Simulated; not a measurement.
The structure below was handed to an optimiser as a first guess. [Br3Ge]+ (intended: bonds Br1–Ge2, Ge2–Br3, Ge2–Br4), every atom displaced at random, sigma 0.10 A.

```xyz
4

Br     2.1423    -0.7550     0.0238
Ge     0.1094    -0.0444     0.0251
Br    -1.7963    -1.4670     0.0060
Br    -0.4554     2.2664    -0.0549
```
Charge +1, spin multiplicity 1.

### Question
What does the optimisation end at, by PBE0/def2-TZVP, restricted?

### Answer
After 4 energy evaluations the energy has fallen by 47.1 kJ/mol and the intended bonds are there. The end point (D3h): minimum.

Final geometry:
Bond lengths (Å): Br1–Ge2 2.203, Ge2–Br3 2.203, Ge2–Br4 2.203; angles (°): Br1–Ge2–Br3 120.0, Br1–Ge2–Br4 120.0, Br3–Ge2–Br4 120.0.

Bonds are judged by distance (1.2 times the sum of covalent radii, 1.32 for bridging hydrogen, 1.5 where pieces are held stiffly; atoms across a flat four-ring of two O, N, S or halogen bridges, and doubly bridged s-block atoms, are not joined).
